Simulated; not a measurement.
Neutral darmstadtium inside a hard spherical wall (all orbitals vanish at R), configuration held at [Rn] 5f14 6d9 7s1 and not refilled when levels cross. Method: scalar-relativistic Kohn-Sham, PBE, spin-polarised, spherical densities, finite nucleus; open shells are filled with parallel spins first (spin-orbit coupling, left out, can overturn this in heavy ions); Fermi nuclear charge, rms radius 6.05 fm (estimated from 0.836 A^(1/3) + 0.57 fm); computed with a radial shooting solver on a logarithmic mesh with Libxc functionals. Eigenvalues in eV for spin up, with the zero of energy where the potential of the charges vanishes at infinity; a dash marks a level that is unbound or too diffuse for the functional's potential to be trusted. A positive occupied level is held by the wall or, in an anion where self-interaction has pushed it up, behind a barrier. The pressure on the wall is -dE/dV.

| R (bohr) | E (hartree) | kinetic (hartree) | e(5f) | e(6p) | e(7s) | e(6d) | e(7p, empty) | e(7d, empty) | pressure (GPa) |
|---|---|---|---|---|---|---|---|---|---|
| free | -44674.3138 | 58205.163 | -55.722 | -52.883 | -8.415 | -6.107 | - | - | 0 |
| 20 | -44674.3138 | 58205.163 | -55.722 | -52.883 | -8.415 | -6.107 | - | - | < 0.0001 |
| 15 | -44674.3138 | 58205.163 | -55.722 | -52.883 | -8.415 | -6.107 | -1.059 | 1.434 | < 0.0001 |
| 12 | -44674.3138 | 58205.163 | -55.721 | -52.882 | -8.415 | -6.106 | -1.027 | 2.071 | 0.000111 |
| 10 | -44674.3137 | 58205.164 | -55.714 | -52.875 | -8.409 | -6.100 | -0.932 | 2.942 | 0.00251 |
| 7 | -44674.3086 | 58205.210 | -55.463 | -52.632 | -8.217 | -5.887 | -0.040 | 6.823 | 0.346 |
| 5 | -44674.2216 | 58205.777 | -53.455 | -50.737 | -6.491 | -4.211 | 4.001 | 17.155 | 12.9 |
| 4 | -44673.8832 | 58207.549 | -49.098 | -46.782 | -2.048 | -0.497 | 12.237 | 33.063 | 101 |
| 3 | -44671.9450 | 58216.216 | -36.086 | -35.572 | 15.793 | 11.893 | 41.529 | 78.655 | 1140 |
| 2 | -44654.2788 | 58289.015 | 12.835 | 10.040 | 123.04 | 72.886 | 189.88 | 266.41 | 29500 |
| 1.5 | -44592.1464 | 58523.892 | 100.35 | 119.83 | 383.23 | 218.42 | 506.94 | 626.83 | 270000 |

Timing: 11 timed runs behind this took 0.32 to 0.45 s of wall time each (median 0.38 s), on one thread (processor not recorded).
